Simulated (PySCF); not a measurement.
Simulated P 2p region for Cu(PH3)(CF3), `F[C](F)(F)[Cu]<-[PH3]`, binding energy against the vacuum level.

Every computed line was given a Gaussian of 0.7 eV full width at half maximum and an area set by the number of equivalent atoms (split 2:1 within a doublet); the highest printed point is 100. The calculation used delta-SCF UKS SCAN, pcX-2 on the ionised atom (unc-x2c-TZVPall on a metal), pcseg-1 elsewhere, spin-free X2C in PySCF 2.14.0.

(binding energy (eV), intensity): (137.6, 0), (137.7, 1), (137.8, 2), (137.9, 5), (138.0, 10), (138.1, 20), (138.2, 34), (138.3, 53), (138.4, 73), (138.5, 91), (138.6, 100), (138.7, 99), (138.8, 88), (138.9, 73), (139.0, 58), (139.1, 47), (139.2, 44), (139.3, 46), (139.4, 50), (139.5, 51), (139.6, 49), (139.7, 42), (139.8, 33), (139.9, 23), (140.0, 14), (140.1, 8), (140.2, 4), (140.3, 2), (140.4, 1), (140.5, 0)

Count the maxima, the lines and the sites behind this envelope.

The curve has 2 maxima (at 138.6 and 139.5 eV). Under it lie 2 lines from 1 inequivalent phosphorus site, drawn as a 2p3/2, 2p1/2 pair.

Decompose the envelope and assign each component. Bonds: Cu1–P2, Cu1–C6, C6–F7, C6–F8, C6–F9. Hydrogens: H3, H4, H5 on P2.

```tsv
position (eV)	relative area	line	atoms	environment
138.63	0.67	P 2p3/2	P2	phosphorus bonded to Cu and 3 H
139.53	0.33	P 2p1/2	P2	phosphorus bonded to Cu and 3 H
```

What are the centre and the root-mean-square width of the whole band?

The area-weighted mean of the lines is 138.93 eV. Their own spread about it is 0.42 eV (rms) and each Gaussian has σ = 0.7/2.355 = 0.30 eV; the variances add, which gives 0.51 eV.

No satellites, vibrations or lifetime broadening are included. The 2p values aren't plain energy differences: one relaxed spin-free 2p hole is combined with a matrix within the shell (ground-state 2p orbital-energy differences and spin–orbit coupling). 2p3/2, the mean of its two sublevels, lies a third of the splitting below the shell's mean and 2p1/2 two thirds above it; the statistical areas are 2:1. 2p1/2 minus 2p3/2 (ligand field included): P 0.89 eV. Isolated species at its PBE0-D3(BJ)/def2-SVP geometry, gas phase. Metal 2p energies of this one-determinant scheme are less reliable than its 1s energies.

Hardware: one thread, Intel Xeon Platinum 8259CL at 2.50 GHz (x86_64) (shared host). Cost: 41 s, 0.69 GiB resident at most.
